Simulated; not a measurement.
Q: Rn IV, configuration [Xe] 4f13.5 5d9 6s2 6p4.5 (fractional occupations, a model configuration). All-electron calculation, scalar-relativistic Kohn-Sham, r2SCAN, spin-unpolarised, spherical densities, finite nucleus; meta-GGA in the generalised Kohn-Sham scheme; Fermi nuclear charge, rms radius 5.6915 fm. Program: a radial shooting solver on a logarithmic mesh with Libxc functionals. Some entries of the table are withheld. Estimate them.

orbital,occ.,eigenvalue (Ry),r(max) (bohr),<1/r> (bohr^-1)
1s,2,-7255.868,0.009126,109.2
2s,2,(1),0.05340,25.72
2p,6,-1125.929,0.04490,22.18
3s,2,-329.4129,0.1506,9.532
3p,6,(2),0.1518,8.515
3d,10,-217.4635,0.1240,7.947
4s,2,(3),0.3372,4.128
4p,6,-63.15662,0.3571,3.690
4d,10,-42.38991,0.3615,3.329
4f,13.5,-19.82619,0.3204,2.967
5s,2,(4),0.7168,1.802
5p,6,-12.75523,0.7940,1.565
5d,9,-6.45052,0.9167,1.266
6s,2,-4.09268,1.582,(5)
6p,4.5,-2.76893,1.872,0.6193

A: 
(1) 2s eigenvalue (Ry): -1326.941
(2) 3p eigenvalue (Ry): -272.3449
(3) 4s eigenvalue (Ry): -81.95326
(4) 5s eigenvalue (Ry): -18.32929
(5) 6s <1/r> (bohr^-1): 0.7541

The run behind this took 0.2 s of wall time on one thread (processor not recorded).
